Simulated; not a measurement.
Program: an electronic-structure code.

Input:

```yaml
crystal:
  periodic: [false, false, false]
  atoms:
    - { symbol: In, position_ang: [0.0, 0.0, 0.0] }
    - { symbol: C, position_ang: [0.0, 0.0, 2.53] }
    - { symbol: H, position_ang: [-0.9996, -0.3092, 2.9005] }
    - { symbol: H, position_ang: [0.7676, -0.7111, 2.9005] }
    - { symbol: H, position_ang: [0.232, 1.0203, 2.9005] }
    - { symbol: Cl, position_ang: [2.113, 0.0, -1.22] }
    - { symbol: Cl, position_ang: [-2.113, 0.0, -1.22] }
    - { symbol: H, position_ang: [-0.2651, -1.9464, 0.6527] }
    - { symbol: H, position_ang: [-0.2071, -1.5209, 1.6854] }
basis:
  gaussian: { orbitals: def2-SVP }
hamiltonian:
  xc: b3lyp
  dispersion: d4
neb:
  order_check: false
  images: 9
  f_tol: 0.05
  max_iterations: 60
  final_atoms:
    - { symbol: In, position_ang: [0.0, 0.0, 0.0] }
    - { symbol: C, position_ang: [0.0, 0.0, 2.53] }
    - { symbol: H, position_ang: [-0.9996, -0.3092, 2.9005] }
    - { symbol: H, position_ang: [0.7676, -0.7111, 2.9005] }
    - { symbol: H, position_ang: [0.232, 1.0203, 2.9005] }
    - { symbol: Cl, position_ang: [2.113, 0.0, -1.22] }
    - { symbol: Cl, position_ang: [-2.113, 0.0, -1.22] }
    - { symbol: H, position_ang: [-0.2651, -1.9464, 0.6527] }
    - { symbol: H, position_ang: [-0.2071, -1.5209, 1.6854] }
  initial_path:
    images:
      - { positions_ang: [[0.0, 0.0, 0.0], [0.0, 0.0, 2.53], [-0.9996, -0.3092, 2.9005], [0.7676, -0.7111, 2.9005], [0.232, 1.0203, 2.9005], [2.113, 0.0, -1.22], [-2.113, 0.0, -1.22], [-0.2651, -1.9464, 0.6527], [-0.2071, -1.5209, 1.6854]] }
      - { positions_ang: [[0.0, 0.0, 0.0], [0.0, 0.0, 2.53], [-0.9996, -0.3092, 2.9005], [0.7676, -0.7111, 2.9005], [0.232, 1.0203, 2.9005], [2.113, 0.0, -1.22], [-2.113, 0.0, -1.22], [-0.2651, -1.9464, 0.6527], [-0.2071, -1.5209, 1.6854]] }
      - { positions_ang: [[0.0, 0.0, 0.0], [0.0, 0.0, 2.53], [-0.9996, -0.3092, 2.9005], [0.7676, -0.7111, 2.9005], [0.232, 1.0203, 2.9005], [2.113, 0.0, -1.22], [-2.113, 0.0, -1.22], [-0.2651, -1.9464, 0.6527], [-0.2071, -1.5209, 1.6854]] }
      - { positions_ang: [[0.0, 0.0, 0.0], [0.0, 0.0, 2.53], [-0.9996, -0.3092, 2.9005], [0.7676, -0.7111, 2.9005], [0.232, 1.0203, 2.9005], [2.113, 0.0, -1.22], [-2.113, 0.0, -1.22], [-0.2651, -1.9464, 0.6527], [-0.2071, -1.5209, 1.6854]] }
      - { positions_ang: [[0.0, 0.0, 0.0], [0.0, 0.0, 2.53], [-0.9996, -0.3092, 2.9005], [0.7676, -0.7111, 2.9005], [0.232, 1.0203, 2.9005], [2.113, 0.0, -1.22], [-2.113, 0.0, -1.22], [-0.2651, -1.9464, 0.6527], [-0.2071, -1.5209, 1.6854]] }
      - { positions_ang: [[0.0, 0.0, 0.0], [0.0, 0.0, 2.53], [-0.9996, -0.3092, 2.9005], [0.7676, -0.7111, 2.9005], [0.232, 1.0203, 2.9005], [2.113, 0.0, -1.22], [-2.113, 0.0, -1.22], [-0.2651, -1.9464, 0.6527], [-0.2071, -1.5209, 1.6854]] }
      - { positions_ang: [[0.0, 0.0, 0.0], [0.0, 0.0, 2.53], [-0.9996, -0.3092, 2.9005], [0.7676, -0.7111, 2.9005], [0.232, 1.0203, 2.9005], [2.113, 0.0, -1.22], [-2.113, 0.0, -1.22], [-0.2651, -1.9464, 0.6527], [-0.2071, -1.5209, 1.6854]] }
      - { positions_ang: [[0.0, 0.0, 0.0], [0.0, 0.0, 2.53], [-0.9996, -0.3092, 2.9005], [0.7676, -0.7111, 2.9005], [0.232, 1.0203, 2.9005], [2.113, 0.0, -1.22], [-2.113, 0.0, -1.22], [-0.2651, -1.9464, 0.6527], [-0.2071, -1.5209, 1.6854]] }
      - { positions_ang: [[0.0, 0.0, 0.0], [0.0, 0.0, 2.53], [-0.9996, -0.3092, 2.9005], [0.7676, -0.7111, 2.9005], [0.232, 1.0203, 2.9005], [2.113, 0.0, -1.22], [-2.113, 0.0, -1.22], [-0.2651, -1.9464, 0.6527], [-0.2071, -1.5209, 1.6854]] }
      - { positions_ang: [[0.0, 0.0, 0.0], [0.0, 0.0, 2.53], [-0.9996, -0.3092, 2.9005], [0.7676, -0.7111, 2.9005], [0.232, 1.0203, 2.9005], [2.113, 0.0, -1.22], [-2.113, 0.0, -1.22], [-0.2651, -1.9464, 0.6527], [-0.2071, -1.5209, 1.6854]] }
      - { positions_ang: [[0.0, 0.0, 0.0], [0.0, 0.0, 2.53], [-0.9996, -0.3092, 2.9005], [0.7676, -0.7111, 2.9005], [0.232, 1.0203, 2.9005], [2.113, 0.0, -1.22], [-2.113, 0.0, -1.22], [-0.2651, -1.9464, 0.6527], [-0.2071, -1.5209, 1.6854]] }
```

Command:

```bash
$ dft run input.yaml --threads 2 --pin off --max-ram 3072MiB --backend cpu --events-out ev --progress --plain --runs-dir out
```

Question: What happens?

Answer: The input was rejected before any iteration.

```
Error: invalid value for `neb.final_atoms`: is identical to crystal.atoms — the two endpoints must differ for a path to exist
```
